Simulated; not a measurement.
# Energy profile

The step: CH₅BBrN ([CH3][NH][BH][Br]) → CH₄BN ([BH][N][CH3]) + HBr; bonds formed: Br2–H5; bonds broken: B1–Br2, N3–H5 (atoms numbered as in the saddle structure below).

```xyz
9
angstrom
B -1.0576 -0.6823 0.6859
Br -0.0358 -2.7452 -0.9353
N -0.1361 -0.0043 0.1176
C 0.5986 1.1993 -0.1018
H 0.1639 -1.0970 -0.5299
H -1.9281 -1.2162 1.2603
H 0.2166 2.0099 0.5200
H 1.6529 1.0409 0.1336
H 0.5258 1.4948 -1.1504
```

Electronic energies by CCSD(T) at an estimated basis limit (MP2 extrapolated from triple and quadruple zeta, plus CCSD(T) − MP2 in triple zeta), on PBE0-D4/def2-TZVP structures; CH$_{5}$BBrN, singlet; no counterpoise correction. Computed with an electronic-structure code (basis: def2-TZVPP and def2-QZVPP); correlated methods freeze the cores. Filled d shells of the heavier atoms are correlated. The def2 sets are not built for correlating such inner shells, so the correlated values are less sure here. Extrapolation: Hartree–Fock as exp(−7.88 √X), correlation as X^−2.97.

Q: Give the profile in kcal/mol, counted from the start structure. (Judge from chemistry; the value comes from the calculation.)

A: The calculation gives:
```csv
point,kcal/mol
start structure,0.00
saddle,65.06
end structure,47.26
"separated: CH$_{4}$BN (linked as [BH][N][CH3]; B1, N3, C4, H6, H7, H8, H9; singlet) + HBr (Br2, H5; singlet)",50.94
```

No T1 diagnostic of these runs exceeds 0.015.

For scale, one of the runs: CCSD(T)/def2-TZVPP, 211 basis functions, launched by `dft run in.yaml --threads 4 --pin off --events-out ev --progress --plain --max-ram 9574MiB`. Hardware: 4 CPU threads of an Arm Neoverse V1, shared host. Wall time 110 s; peak host memory 3.1 GiB.
